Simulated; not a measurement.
The plutonium ion Pu2+, 92 electrons, occupied as [Rn] 5f6. Method: scalar-relativistic Kohn-Sham, LDA (Slater exchange, Perdew-Wang correlation), spin-polarised, spherical densities, point nucleus; open shells are filled with parallel spins first (spin-orbit coupling, left out, can overturn this in heavy ions); computed with a radial shooting solver on a logarithmic mesh with Libxc functionals.

Local quantities along the radius. ELF = 1/(1 + alpha^2) is the electron localisation function; alpha = (tau - tau_W)/tau_unif compares the Pauli kinetic energy density with that of the uniform gas (summed over spins). tau is taken from the large components.

```
   r/bohr * ELF (the largest magnitude, 1, reaches the edge; | marks zero)
0.0006149 |                                                      *
0.0008267 |                                                      *
 0.001111 |                                                      *
 0.001494 |                                                      *
 0.002009 |                                                      *
 0.002701 |                                                      *
 0.003603 |                                                      *
 0.004844 |                                                      *
 0.006512 |                                                     *
 0.008755 |                                                 *
  0.01177 |                                    *
   0.0157 |                     *
  0.02111 |                   *
  0.02838 |                               *
  0.03816 |                                        *
   0.0513 |                                  *
  0.06897 |                   *
  0.09199 |                           *
   0.1237 |                                      *
   0.1663 |                       *
   0.2236 |                     *
   0.3006 |                                      *
   0.4041 |                           *
    0.539 |                  *
   0.7246 |                                  *
   0.9743 |                         *
     1.31 |                        *
    1.761 |                               *
    2.368 |                     *
    3.158 |   *
    4.246 *
    5.708 *
```

On this mesh the ELF has minima near r = 0.018, 0.069, 0.19, 0.47, 1.1 bohr, which separate the shells, and maxima near 0.038 (0.74), 0.12 (0.70), 0.30 (0.71), 0.72 (0.64), 1.8 (0.59).

The calculation behind this took 0.33 s on one thread (processor not recorded).
